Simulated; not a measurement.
Reactions of AlH8NOSi2, SMILES `[NH2][AlH][O][SiH2][SiH3]`.

Calculated with an electronic-structure code (gas phase, PBE0-D4/def2-TZVP geometries, no zero-point term in ΔE). CCSD(T)/CBS is the MP2 limit (def2-TZVPP, def2-QZVPP) plus CCSD(T) − MP2 in def2-TZVPP, frozen cores. This one scheme is used for every species. DFT in def2-TZVPP. B3LYP here is the variant with VWN-RPA as its local correlation; programs differ in this. def2 core potentials past Kr. For Se, Sn outer-core shells are correlated without core-valence functions, which leaves a few kJ/mol of doubt a bond. Scalar relativity is left out up to krypton. Each species was taken in one conformer, which may not be the lowest.

| reaction | CCSD(T)/CBS(def2) (kcal/mol) |
| --- | --- |
| `[NH2][AlH][O][SiH2][SiH3]` + `[SiH3]N[SiH3]` → `[NH2][AlH][N]([SiH3])[SiH3]` + `O[SiH2][SiH3]` | ? |
| `[NH2][AlH][O][SiH2][SiH3]` + `N[SiH2]F` → `F[SiH2]N[SiH2][SiH3]` + `[NH2][AlH][OH]` | 13.5 |
| `[NH2][AlH][O][SiH2][SiH3]` + NH₃ → `N[SiH2][SiH3]` + `[NH2][AlH][OH]` | 16.3 |
| `[NH2][AlH][O][SiH2][SiH3]` + `[OH][SnH3]` → `[SiH3][SiH2][O][SnH3]` + `[NH2][AlH][OH]` | 0.6 |
| `[NH2][AlH][O][SiH2][SiH3]` + `CSS` → `CSS[SiH2][SiH3]` + `[NH2][AlH][OH]` | ? |
| `[NH2][AlH][O][SiH2][SiH3]` + `OCF` → `FCO[SiH2][SiH3]` + `[NH2][AlH][OH]` | 7.2 |
| `[NH2][AlH][O][SiH2][SiH3]` + `O=CO[SiH3]` → `[NH2][AlH][C](=O)O[SiH3]` + `O[SiH2][SiH3]` | 39.0 |
| `[NH2][AlH][O][SiH2][SiH3]` + `B[SeH]` → `B[Se][SiH2][SiH3]` + `[NH2][AlH][OH]` | 10.4 |
| `[NH2][AlH][O][SiH2][SiH3]` + CH₃NH₂ → `C[NH][AlH][NH2]` + `O[SiH2][SiH3]` | ? |
| `[NH2][AlH][O][SiH2][SiH3]` + `N=CC=O` → `N=[CH][AlH][NH2]` + `O=CO[SiH2][SiH3]` | 32.9 |

**Question.** Fill in the missing values. (Estimate.)

**Answer.** The calculation gave: `[NH2][AlH][O][SiH2][SiH3]` + `[SiH3]N[SiH3]` → `[NH2][AlH][N]([SiH3])[SiH3]` + `O[SiH2][SiH3]`: +14.3 kcal/mol; `[NH2][AlH][O][SiH2][SiH3]` + `CSS` → `CSS[SiH2][SiH3]` + `[NH2][AlH][OH]`: +10.0 kcal/mol; `[NH2][AlH][O][SiH2][SiH3]` + CH₃NH₂ → `C[NH][AlH][NH2]` + `O[SiH2][SiH3]`: +19.0 kcal/mol.

Largest T1 diagnostic: 0.016, for `O=CO[SiH2][SiH3]`.

Wall-clock times of runs on species here (4 to 14 atoms): PBE0-D4/def2-TZVPP single point (24 runs), 0.46 to 7.5 s each; PBE0-D4/def2-TZVP relaxation (24 runs), 2.4 to 95 s each; MP2/def2-QZVPP single point (18 runs), 4.3 to 56 s each; PBE0-D4/def2-TZVP vibrational analysis (16 runs), 7.5 s to 3.1 min each. They ran on 2 to 4 threads of various AMD EPYC, Arm Neoverse and Intel Xeon processors (where recorded). Some hosts were shared with other jobs. The program was a development build.
